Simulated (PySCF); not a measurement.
Predicted microwave data (PySCF, PBE0-D3(BJ)/def2-SVP geometry optimisation, gas phase) for one isomer of C4H9NSi:

- Rotational constants: A = 5093, B = 1636, C = 1456 MHz
- Dipole components: |μa| = 0.74 D, |μb| = 1.52 D, |μc| = 0.60 D
- Inertial defect: -61.19 u·Å²
- κ: -0.90

Question: Which candidate fits, each taken in the one conformer that was computed?
A. `[CH2:1]=[C:2]([SiH3:3])/[CH:4]=[N:5]\[CH3:6]` with C1–C2–C4–N5 -60°
B. `C[Si](C)(C)C#N` (Si(CN)Me3)
C. `[CH2:1]=[N:2][SiH2:3][CH:4]1[CH2:5][CH2:6]1` with C1–N2–Si3–C4 -119°, N2–Si3–C4–C5 85°

Answer: A. It is C=C([SiH3])/C=N\C, a near-prolate asymmetric top, point group C1. The candidates at the same level (rigid rotor, commonest isotopes):

```json
{"SMILES": "C[Si](C)(C)C#N", "A (MHz)": "3091", "B (MHz)": "1976", "C (MHz)": "1975", "μa (D)": "4.21", "μb (D)": "0.00", "μc (D)": "0.00", "Δ (u·Å²)": "-163.33", "point group": "–", "rotor": "–"}
{"SMILES": "C=N[SiH2]C1CC1", "A (MHz)": "6894", "B (MHz)": "1565", "C (MHz)": "1411", "μa (D)": "0.34", "μb (D)": "0.77", "μc (D)": "0.85", "Δ (u·Å²)": "-37.92", "point group": "C1", "rotor": "near-prolate asymmetric top"}
{"SMILES": "C=C([SiH3])/C=N\\C", "A (MHz)": "5093", "B (MHz)": "1636", "C (MHz)": "1456", "μa (D)": "0.74", "μb (D)": "1.52", "μc (D)": "0.60", "Δ (u·Å²)": "-61.19", "point group": "C1", "rotor": "near-prolate asymmetric top"}
```

`C=N[SiH2]C1CC1` has A 35 % too high; `C[Si](C)(C)C#N` has A 39 % too low. No structure here is proved a minimum.

Cost: 3 timed runs behind this (PBE0-D3(BJ)/def2-SVP geometry optimisation; inputs of 15 atoms) took 28 s to 2.5 min of wall time each, on one thread of Arm Neoverse V2 or Intel Xeon 6975P-C (where recorded). Some hosts were shared with other jobs, which can slow a run.
